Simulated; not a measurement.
Reaction (substitution at a C–C bond): `C[C](=S)[ZnH]` + NH₃ → `N[C](=S)[ZnH]` + CH₄

Program: an electronic-structure code. Geometries: PBE0-D4/def2-TZVP. ΔE: electronic, gas phase. CCSD(T)/CBS is the MP2 limit (def2-TZVPP, def2-QZVPP) plus CCSD(T) − MP2 in def2-TZVPP, frozen cores. This one scheme is used for every species. Scalar relativity is left out up to krypton. One conformer a species, not always the lowest. Close contacts that the SMILES don't draw, and that count in the energies: Zn···S 2.57 Å in `N[C](=S)[ZnH]`.

`C[C](=S)[ZnH]`:

Cartesian coordinates in Å:
```
C -0.612 -1.085 0.013
C 0.150 0.132 -0.343
S 0.664 0.455 -1.859
Zn 0.822 1.695 0.593
H -0.075 -1.639 0.791
H -1.569 -0.799 0.465
H -0.791 -1.737 -0.846
H 1.412 2.978 1.186
```

NH₃:

Z-matrix (Å, degrees):
```
N
H 1 1.013
H 1 1.013 2 107.1
H 1 1.013 2 107.1 3 -114.5
```

`N[C](=S)[ZnH]`:

```xyz
7

N     1.113    0.081   -0.837
C     0.165    0.163    0.075
S     0.222    1.192    1.391
Zn   -1.558   -0.511    0.645
H     1.942    0.659   -0.774
H     1.034   -0.555   -1.612
H    -2.918   -1.029    1.112
```

CH₄:

```xyz
5

C     0.000    0.000    0.000
H    -0.747    0.248   -0.753
H    -0.436   -0.676    0.735
H     0.332    0.912    0.496
H     0.851   -0.484   -0.479
```

```tsv
species	CCSD(T)/CBS(def2) energy (Eh)
`C[C](=S)[ZnH]`	-2254.62441
NH₃	-56.50880
`N[C](=S)[ZnH]`	-2270.69371
CH₄	-40.46206
```

(1) Work out ΔE.

Largest T1 diagnostic among the species: 0.019.

## Answers

(1) ΔE = (-2270.69371) + (-40.46206) − (-2254.62441) − (-56.50880) = -0.02256 Eh = -59.2 kJ/mol.

At CCSD(T), def2-SVP lies −12.9 kJ/mol from the extrapolated value and def2-TZVPP −0.6 kJ/mol. In def2-TZVPP, CCSD(T) changes the Hartree–Fock value by +11.9 kJ/mol (the triples alone add −0.0 kJ/mol) and MP2 changes it by +10.9 kJ/mol.

Wall-clock times of runs on species here (4 to 8 atoms): CCSD(T)/def2-SVP single point (2 runs), 0.2 to 0.51 s each on 2 threads; CCSD(T)/def2-TZVPP single point (2 runs), 0.55 to 1.6 s each on 2 threads; PBE0-D4/def2-TZVP relaxation (4 runs), 0.85 to 31 s each on 2 to 4 threads; PBE0-D4/def2-TZVP vibrational analysis (4 runs), 1.7 s to 1.7 min each on 2 to 4 threads. They ran on various AMD EPYC, Arm Neoverse and Intel Xeon processors (where recorded). Some hosts were shared with other jobs. The program was a development build.
